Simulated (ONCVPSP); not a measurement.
# At: variants of one ONCV potential

Base potential:

```
Element                 : At (Z = 85)
Generator               : ONCVPSP 4.0.1
Type                    : optimised norm-conserving Vanderbilt (ONCV)
Functional              : PBEsol
Relativity              : scalar-relativistic
Frozen core             : [Xe] 4f14 5d10
Valence charge          : 7
Reference configuration : 6s2 6p5
Partial waves           : 6s: rc 1.85 bohr, ncon 3, nbas 8, qcut 3.5 1/bohr, local; 6p: rc 2.25 bohr, ncon 4, nbas 8, qcut 3.9 1/bohr, 1 projector
Local potential         : the s channel
Core correction         : Teter function, fcfact 4, rcfact 1.25
```

Cutoffs, loose and tight: the cutoffs (Ha) at which the residual kinetic energy of the hardest occupied pseudo-wave falls to 1 and 0.1 mHa per electron. They do not see the model core or the augmentation charge, which bear on the density cutoff. Test errors are all-electron minus pseudo excitation energies from the reference, over the configurations 6s2 6p4; 6s2 6p3; 6s2 6p2; 6s1 6p6. A dash means not determined; rows that change the core or the reference have their own tests.

```json
{"change": "base", "outcome": "generated", "cutoff, loose": "21 Ha", "cutoff, tight": "59 Ha", "bound ghosts": "none", "GHOST(+) flags above zero": "none", "largest test error (meV)": "-88"}
{"change": "p: qcut 2.3", "outcome": "generated", "cutoff, loose": "22 Ha", "cutoff, tight": "59 Ha", "bound ghosts": "none", "GHOST(+) flags above zero": "none", "largest test error (meV)": "-97"}
{"change": "p: qcut 3.2", "outcome": "generated", "cutoff, loose": "21 Ha", "cutoff, tight": "59 Ha", "bound ghosts": "none", "GHOST(+) flags above zero": "none", "largest test error (meV)": "-93"}
{"change": "p: qcut 4", "outcome": "generated", "cutoff, loose": "21 Ha", "cutoff, tight": "59 Ha", "bound ghosts": "none", "GHOST(+) flags above zero": "none", "largest test error (meV)": "-88"}
{"change": "p: qcut 4.3", "outcome": "generated", "cutoff, loose": "21 Ha", "cutoff, tight": "59 Ha", "bound ghosts": "none", "GHOST(+) flags above zero": "none", "largest test error (meV)": "-84"}
{"change": "p: qcut 5.1", "outcome": "generated", "cutoff, loose": "21 Ha", "cutoff, tight": "59 Ha", "bound ghosts": "none", "GHOST(+) flags above zero": "none", "largest test error (meV)": "-82"}
{"change": "p: qcut 5.6", "outcome": "generated", "cutoff, loose": "21 Ha", "cutoff, tight": "59 Ha", "bound ghosts": "none", "GHOST(+) flags above zero": "none", "largest test error (meV)": "-82"}
```

Reading the sweep of the qcut of the p channel (base included, trends over the rows without a ghost): The loose cutoff stays near 21 Ha. The median size of the test errors (rows with all tests solved) rises from 19.3 meV at 2.3 to 28.1 meV at 5.6 1/bohr.

Timing: 7 timed runs behind this needed 2.6 to 2.7 s of wall time each (median 2.7 s), on one thread (processor not recorded).
